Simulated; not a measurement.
Basis sets compared for ZrCp*Br3 (C₁₀H₁₅Br₃Zr). The state is a singlet with charge 0. Geometry PBE-D4/def2-SVP. The program on 2 threads of AMD EPYC 7R13 on a shared host and a share (18 GiB) of an NVIDIA H100 80GB HBM3; times are rough, and most runs start from earlier orbitals.

```xyz
29

Zr    1.198   -0.973    1.061
C     0.886    2.562    0.488
C     0.336    1.206    0.164
C     0.701    0.399   -0.968
C     1.777    0.722   -1.962
C    -0.190   -0.729   -1.016
C    -0.263   -1.755   -2.108
C    -1.093   -0.629    0.097
C    -2.259   -1.536    0.357
C    -0.763    0.562    0.832
C    -1.481    1.088    2.039
H     0.303    3.342   -0.049
H     1.945    2.666    0.184
H     0.830    2.787    1.570
H     2.162   -0.188   -2.459
H     2.637    1.234   -1.486
H     1.389    1.400   -2.753
H    -0.601   -2.739   -1.731
H    -0.988   -1.431   -2.886
H     0.716   -1.906   -2.600
H    -2.046   -2.581    0.060
H    -3.142   -1.199   -0.228
H    -2.544   -1.546    1.426
H    -1.964    0.276    2.615
H    -2.275    1.807    1.739
H    -0.796    1.624    2.725
Br    2.572   -2.641   -0.258
Br    0.059   -2.297    2.894
Br    2.896    0.474    2.253
```

In the def2 sets Zr takes a core potential; there is no spin–orbit coupling. Single mean-field runs in def2-TZVP are fitted with def2-universal-jkfit.

Binding counts from free atoms (Zr triplet, C triplet, H doublet, Br doublet) in the same basis, without a counterpoise term.

```
           level  functions  energy (Eh)  HOMO (eV)  LUMO (eV)  binding per atom (eV)  wall time
 PBE-D4/def2-SVP        342   -8157.0718      -6.01      -2.67                      –       12 s
PBE0-D4/def2-SVP        342   -8157.3804      -7.11      -1.98                   4.60       10 s
```

(1) Estimate the rows for PBE-D4/def2-TZVP (with forces), PBE0-D4/def2-TZVP.

## Answers

(1) 
```tsv
level	functions	energy (Eh)	HOMO (eV)	LUMO (eV)	binding per atom (eV)	wall time
PBE-D4/def2-TZVP (with forces)	584	-8158.4248	-6.05	-2.76	–	9.6 s
PBE0-D4/def2-TZVP	584	-8158.7252	-7.10	-2.02	4.54	7.5 s
```
